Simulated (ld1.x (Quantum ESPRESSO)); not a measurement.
**Which change was made? (Cm, TM semilocal)**

| Property | Result |
| --- | --- |
| Element | curium |
| Generator | ld1.x (Quantum ESPRESSO) 7.5 |
| Type | norm-conserving Troullier–Martins (semilocal form) |
| Functional | PBEsol |
| Relativity | scalar-relativistic |
| Frozen core | [Rn] |
| Valence charge | 10 |
| Reference configuration | 5f6 6d2 7s2 7p0 |
| Partial waves | 7s (bound): rc 2.35 bohr; 7p (bound, empty): rc 3.15 bohr; 6d (bound): rc 2.65 bohr; 5f (bound): rc 1.40 bohr |
| Local potential | the f channel |
| Core correction | a·sin(br)/r model core inside 0.70 bohr |

Cutoffs, loose and tight: the cutoffs (Ry, on a coarse ladder) from which the occupation-weighted sum of valence levels, in a spherical-Bessel basis at the reference potential, stays within 10 and 1 mRy of its value at 400 Ry. They do not see the model core or the augmentation charge, which bear on the density cutoff. Test errors are all-electron minus pseudo excitation energies from the reference, over the configurations 5f7 6d1 7s2 7p0; 5f7 6d1 7s1 7p0; 5f7 6d1 7s0 7p0; 5f8 6d1 7s0 7p0; 5f7 6d2 7s1 7p0; 5f6 6d2 7s1 7p0; 5f7 6d1.5 7s1.5 7p0; variants that change the core or the reference have their own tests.

The base gives: outcome: generated; cutoff, loose: 140 Ry; cutoff, tight: 160 Ry; bound ghosts: none; largest test error (meV): -1581.

On the changes marked as counting shells twice: ld1.x takes every shell without a wave as core, so the model core holds the marked electrons as well and exchange and correlation see them twice. This cancels in the reference configuration, but the file is broken for other ones, and its errors say nothing about a proper core correction.

Question: After one change the result is: outcome: generated; cutoff, loose: 100 Ry; cutoff, tight: 120 Ry; bound ghosts: none; largest test error (meV): -1558. Which change was it?
A. core [Xe] 4f14 5d10, valence charge 18; reference 5f7 6s2 6p6 6d1 7s2 7p0; waves now 6s (bound): rc 2.15 bohr; 6d (bound): rc 3.95 bohr; 5f (bound): rc 0.95 bohr; 6p (bound): rc 1.90 bohr; local potential the p channel; core correction a·sin(br)/r model core inside 0.75 bohr (7s counted twice)
B. wave 5f (bound): rc 1.40 bohr becomes 5f (bound): rc 1.80 bohr
C. type PAW, which also changes the form from semilocal to separable; waves now 7s (bound): rcut 2.05, rcutus 2.35 bohr; 7s channel at 0.05 Ry: rcut 2.05, rcutus 2.35 bohr; 7p (bound): rcut 2.75, rcutus 3.15 bohr; 7p channel at 1.45 Ry: rcut 2.75, rcutus 3.15 bohr; 6d (bound): rcut 2.30, rcutus 2.65 bohr; 6d channel at 1.65 Ry: rcut 2.30, rcutus 2.65 bohr; 5f (bound): rcut 1.20, rcutus 1.40 bohr; 5f channel at -0.45 Ry: rcut 1.20, rcutus 1.40 bohr; local potential all-electron potential smoothed inside 2.85 bohr (lloc = -1); augmentation PSQ, radius 0.85 bohr

Answer: B. The others give: type PAW, which also changes the form from semilocal to separable; waves now 7s (bound): rcut 2.05, rcutus 2.35 bohr; 7s channel at 0.05 Ry: rcut 2.05, rcutus 2.35 bohr; 7p (bound): rcut 2.75, rcutus 3.15 bohr; 7p channel at 1.45 Ry: rcut 2.75, rcutus 3.15 bohr; 6d (bound): rcut 2.30, rcutus 2.65 bohr; 6d channel at 1.65 Ry: rcut 2.30, rcutus 2.65 bohr; 5f (bound): rcut 1.20, rcutus 1.40 bohr; 5f channel at -0.45 Ry: rcut 1.20, rcutus 1.40 bohr; local potential all-electron potential smoothed inside 2.85 bohr (lloc = -1); augmentation PSQ, radius 0.85 bohr → outcome: failed: new_paw_hamiltonian: negative rho | core [Xe] 4f14 5d10, valence charge 18; reference 5f7 6s2 6p6 6d1 7s2 7p0; waves now 6s (bound): rc 2.15 bohr; 6d (bound): rc 3.95 bohr; 5f (bound): rc 0.95 bohr; 6p (bound): rc 1.90 bohr; local potential the p channel; core correction a·sin(br)/r model core inside 0.75 bohr (7s counted twice) → outcome: generated, misses its reference levels by 1.51 eV; cutoff, loose: 200 Ry; cutoff, tight: 230 Ry; bound ghosts: none; largest test error (meV): -9649. In the semilocal form every listed channel keeps its own potential, so the choice of the local channel does not act on these tests. It acts once the file is put into the separable form.

Time and hardware: 4 timed runs behind this (1 unconverged or failed) lasted 0.75 to 5.3 s of wall time each, on one thread (processor not recorded).
